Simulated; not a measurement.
Consider the formal exchange of groups at a Ge–C bond: `N=[C](O)[GeH3]` + `F[SiH2]F` → `F[SiH](F)[GeH3]` + `N=CO`.

Isolated molecules relaxed with PBE0-D4/def2-TZVP; ΔE leaves out vibrations. CCSD(T)/CBS adds triple-zeta CCSD(T) − MP2 to the extrapolated MP2 energy (def2 sets, frozen cores). This one scheme is used for every species. Functionals use def2-TZVPP. For Ge outer-core shells are correlated without core-valence functions, which leaves a few kJ/mol of doubt a bond. Scalar relativity is left out up to krypton. One conformer a species, not always the lowest.

CCSD(T)/CBS gives -22.7 kJ/mol.

(1) Another level gave -21.5 kJ/mol. Which?
A. SCS-MP2/def2-TZVPP
B. CCSD/def2-TZVPP
C. PBE0-D4/def2-TZVPP
D. r2SCAN-D4/def2-TZVPP

Largest T1 diagnostic among the species: 0.014.

Answers

(1) B. CCSD/def2-TZVPP -21.5, SCS-MP2/def2-TZVPP -14.4, PBE0-D4 -33.9, r2SCAN-D4 -29.6 kJ/mol.

CCSD(T)/CBS has its own doubt, a few kJ/mol and more with outer-core shells, so smaller differences from it don't rank the levels.

Wall-clock times of runs on species here (5 to 9 atoms): PBE0-D4/def2-TZVPP single point (4 runs), 0.6 to 2.3 s each; PBE0-D4/def2-TZVP vibrational analysis (3 runs), 4.1 to 43 s each. They ran on 2 to 4 threads of various Arm Neoverse and Intel Xeon processors. The hosts were shared, so the times are rough. The program was a development build.
